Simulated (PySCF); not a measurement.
# Frontier orbitals and the lowest excitations

Compound: C₅H₆O₂.
Numbering: `[CH:1]#[C:2][CH2:3][CH2:4][O:5][CH:6]=[O:7]` (hydrogens: H8 on C1; H9, H10 on C3; H11, H12 on C4; H13 on C6)

Cartesian coordinates in Å at the GFN2-xTB level; atoms count from 1:
```xyz
13
C5H6O2 angstrom
C     -2.0026    1.7589   -0.6906
C     -1.5035    0.8308   -0.1249
C     -0.8773   -0.2926    0.5421
C      0.1280   -1.0038   -0.3701
O      1.1958   -0.1375   -0.7671
C      2.1594    0.0661    0.1101
O      2.2461   -0.4055    1.2057
H     -2.4515    2.5745   -1.1731
H     -0.3616    0.0593    1.4399
H     -1.6443   -1.0115    0.8416
H      0.5488   -1.8682    0.1553
H     -0.3449   -1.3187   -1.3023
H      2.9032    0.7487   -0.3348
```

Method: TDDFT B3LYP/def2-SVPD, vertical, gas phase, core orbitals frozen in the response (PySCF).

Frontier orbitals with the atoms that hold most of them (Löwdin shares over 4%, at most four atoms; ? is withheld):

| orbital | ε (eV) | atoms |
| --- | --- | --- |
| HOMO-3 | -9.11 | O5 41%, O7 31%, C6 8%, C3 5% |
| HOMO-2 | -8.28 | O7 64%, C6 12%, O5 8%, H13 6% |
| HOMO-1 | -7.78 | ? |
| HOMO | -7.73 | C1 39%, C2 36%, C3 7%, O7 4% |
| LUMO | ? | ? |
| LUMO+1 | 0.26 | C3 14%, C1 14%, C2 13%, C4 12% |
| LUMO+2 | 0.74 | C1 30%, C2 22%, H8 9%, O5 8% |

Task: Give the leading atoms of the HOMO-1.

Result: C1 (bonded to C and H) 41%; C2 (bonded to 2 C) 39%; C3 (bonded to 2 C and 2 H) 7%; H8 (bonded to C) 4%. By element: carbon 87% or more, hydrogen 4% or more.

Task: Give the leading atoms of the LUMO.

Result: C6 (bonded to 2 O and H) 40%; O7 (bonded to C) 30%; O5 (bonded to 2 C) 17%; H13 (bonded to C) 8%. By element: oxygen 48%, carbon 40% or more, hydrogen 8% or more.

Task: What is the LUMO energy, and the HOMO–LUMO gap?

Result: ε(LUMO) = -0.43 eV; the gap is 7.30 eV (0.2684 hartree).

Task: How does S1 compare with the orbital gap of 7.30 eV?

Result: S1 is at 5.89 eV (f = 0.0016), 1.42 eV below the gap, made of HOMO-2→LUMO (84%), HOMO→LUMO (15%). Its leading pair isn't HOMO and LUMO; the energies of that pair differ by 7.85 eV. 

Next come S2 at 6.62 eV (f 0.0003), HOMO-1→LUMO (47%), HOMO→LUMO (21%), HOMO→LUMO+1 (12%); S3 at 6.64 eV (f 0.0074), HOMO-1→LUMO (46%), HOMO→LUMO (39%), HOMO-2→LUMO (8%); S4 at 6.66 eV (f 0.0008), HOMO→LUMO+1 (30%), HOMO→LUMO (24%), HOMO→LUMO+2 (15%); S5 at 6.85 eV (f 0.0080), HOMO-1→LUMO+1 (37%), HOMO→LUMO+3 (17%), HOMO→LUMO+2 (16%).

Löwdin shares depend on the basis, the more so with diffuse functions.

Hardware: an Arm Neoverse V2 with one thread, shared host with 96 logical CPUs at a one-minute load of 79. Cost: 21 s, 0.74 GiB resident at most.

One conformer stands for the species.
